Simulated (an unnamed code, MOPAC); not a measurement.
Si2Ge12H20 nanodot, form with Ge on one chosen set of sites, neutral singlet in the gas phase. 

Cartesian coordinates (Å):
```xyz
34

Ge    -2.1128     0.6819     0.6952
Ge    -0.6907    -0.7136     2.1250
Ge    -0.6818     2.1128    -0.6952
Ge     0.7087    -2.1331     0.6990
Ge     0.7136     0.6907    -2.1250
Ge     2.1331    -0.7087    -0.6990
Si    -3.5096    -0.6933    -0.6924
Ge    -2.1466    -2.0898    -2.0924
Ge    -0.7265    -3.5302    -0.7107
Ge    -0.7214    -0.7108    -3.5296
Ge     0.7108     0.7214     3.5296
Si     0.6934     3.5096     0.6924
Ge     2.0898     2.1465     2.0924
Ge     3.5302     0.7265     0.7107
H     -2.9930     1.5931     1.6069
H     -1.5947    -1.6225     3.0159
H     -1.5931     2.9931    -1.6069
H      1.6123    -3.0334     1.5986
H      1.6225     1.5947    -3.0159
H      3.0333    -1.6123    -1.5986
H     -4.3897     0.1796    -1.5528
H     -4.3987    -1.5560     0.1690
H     -3.0631    -2.9828    -2.9848
H      0.1390    -4.4435    -1.6282
H     -1.6100    -4.4471     0.1856
H      0.1474    -1.6317    -4.4364
H     -1.5990     0.1850    -4.4522
H     -0.1849     1.5990     4.4522
H      1.6317    -0.1475     4.4364
H     -0.1796     4.3897     1.5528
H      1.5561     4.3987    -0.1690
H      2.9828     3.0630     2.9848
H      4.4436    -0.1390     1.6282
H      4.4471     1.6099    -0.1856
```
Charge 0, multiplicity 1.

All levels are single points at this geometry (PBE-D3(BJ)/def2-SVP); Pople sets use spherical d functions. Orbital energies aren't observables, and empty levels follow the basis.

PBE0-D3(BJ)/def2-SVP in the unnamed code gives gap (eV) = 6.20.

Q: Estimate the gap (eV) from each of these levels: PBE-D3(BJ)/def2-SVP in the unnamed code; AM1 in MOPAC; PM3 in MOPAC; PM6 in MOPAC; PM7 in MOPAC.

A: 
```csv
level,gap (eV)
PBE-D3(BJ)/def2-SVP in the unnamed code,4.57
AM1 in MOPAC,8.28
PM3 in MOPAC,6.28
PM6 in MOPAC,7.74
PM7 in MOPAC,5.67
```
